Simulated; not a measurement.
Consider the formal exchange of groups at the Si–Si bond: `[SiH3]B1C[SiH]1[SiH3]` + `O[SiH]([SiH3])S` → `O[SiH](S)[SiH2][SiH3]` + `[SiH3]B1C[SiH2]1`.

Calculated with an electronic-structure code (gas phase, PBE0-D4/def2-TZVP geometries, no zero-point term in ΔE). CCSD(T)/CBS is the MP2 limit (def2-TZVPP, def2-QZVPP) plus CCSD(T) − MP2 in def2-TZVPP, frozen cores. Functionals use def2-TZVPP. B3LYP here is the variant with VWN-RPA as its local correlation; programs differ in this. One conformer a species, not always the lowest.

`[SiH3]B1C[SiH]1[SiH3]`:

```xyz
14

Si    1.543   -0.967    2.286
B     0.289   -0.204    0.947
C    -0.238    1.144    0.595
Si    0.209   -0.085   -0.966
Si   -1.649    0.068   -2.350
H     1.878   -0.037    3.401
H     0.909   -2.180    2.876
H     2.813   -1.394    1.635
H     0.164    2.063    1.018
H    -1.230    1.313    0.171
H     1.508   -0.010   -1.694
H    -1.566    1.240   -3.262
H    -2.850    0.210   -1.483
H    -1.779   -1.163   -3.174
```

`O[SiH]([SiH3])S`:

```xyz
10

O    -1.352    1.183    0.699
Si    0.036    0.308    0.555
Si   -0.383   -1.327   -1.059
S     1.700    1.493   -0.109
H    -1.303    2.021    1.162
H     0.454   -0.256    1.868
H     0.738   -2.304   -1.058
H    -0.472   -0.690   -2.399
H    -1.655   -2.044   -0.773
H     2.237    1.618    1.115
```

`O[SiH](S)[SiH2][SiH3]`:

```xyz
13

O    -1.059    0.896    2.498
Si   -0.670    0.867    0.898
S    -2.383    0.646   -0.380
Si    0.718   -0.971    0.530
Si    1.339   -0.980   -1.725
H    -1.770    1.479    2.773
H    -0.033    2.147    0.481
H    -2.465    1.953   -0.677
H    -0.025   -2.220    0.858
H     1.922   -0.889    1.403
H     2.379   -2.013   -1.983
H     0.155   -1.264   -2.576
H     1.892    0.350   -2.099
```

`[SiH3]B1C[SiH2]1`:

Cartesian coordinates in Å:
```
Si -1.691 -0.948 -0.538
B 0.092 -0.078 -0.422
C 0.571 1.311 -0.205
Si 1.591 -0.165 0.750
H -1.990 -1.692 0.718
H -2.808 0.005 -0.791
H -1.672 -1.939 -1.651
H 1.556 1.686 -0.500
H -0.098 2.139 0.027
H 2.993 0.180 0.421
H 1.455 -0.498 2.192
```

| level | ΔE (kJ/mol) |
| --- | --- |
| PBE-D4 | 3.2 |
| r2SCAN-D4 | 4.2 |
| B3LYP-D4 | 3.3 |
| ωB97M-V | 2.2 |
| HF/def2-TZVPP | 6.6 |
| HF/def2-QZVPP | 6.7 |
| MP2/CBS(def2) | 4.1 |
| CCSD/CBS(def2) | 3.7 |

**Question.** What does CCSD(T)/CBS give? (An estimate is asked.)

**Answer.** The calculation gave: +3.9 kJ/mol. The listed levels differ from it by -0.7, 0.3, -0.6, -1.7, 2.7, 2.8, 0.2, -0.2 kJ/mol.

Largest T1 diagnostic among the species: 0.015.

CCSD(T)/CBS has its own doubt, a few kJ/mol and more with outer-core shells, so smaller differences from it don't rank the levels.

Wall times of runs on species here (10 to 14 atoms): PBE-D4/def2-TZVPP single point (4 runs), 3 to 4.1 s each; r2SCAN-D4/def2-TZVPP single point (4 runs), 5.5 to 6.5 s each; B97M-V/def2-TZVPP single point (3 runs), 9 to 14 s each; wB97M-V/def2-TZVPP single point (4 runs), 13 to 16 s each; PBE0-D4/def2-TZVP relaxation (4 runs), 38 s to 1.7 min each; CCSD(T)/def2-TZVPP single point (4 runs), 4.3 to 13 min each. They ran on 2 to 4 threads of various AMD EPYC and Arm Neoverse processors. The hosts were shared, so the times are rough. The program was a development build.
